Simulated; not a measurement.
Species: the thorium ion Th70+. Configuration: [Ar] 4s2 (not the ground configuration). All-electron calculation, Dirac Kohn-Sham, PBE, spin-unpolarised, spherical densities, finite nucleus; Fermi nuclear charge, rms radius 5.7848 fm. Program: a radial shooting solver on a logarithmic mesh with Libxc functionals.

Spin-orbit splittings of the eigenvalues, e(l+1/2) - e(l-1/2), with zeta = 2 splitting/(2l+1) and mean radii in bohr:

shell	occ.	splitting (eV)	zeta (eV)	<r> j=l-1/2	<r> j=l+1/2
2p	6	3481	2321	0.04711	0.05681
3p	6	917.8	611.9	0.1342	0.1491

Cost: the calculation behind this took 0.06 s (wall time) on one thread (processor not recorded).
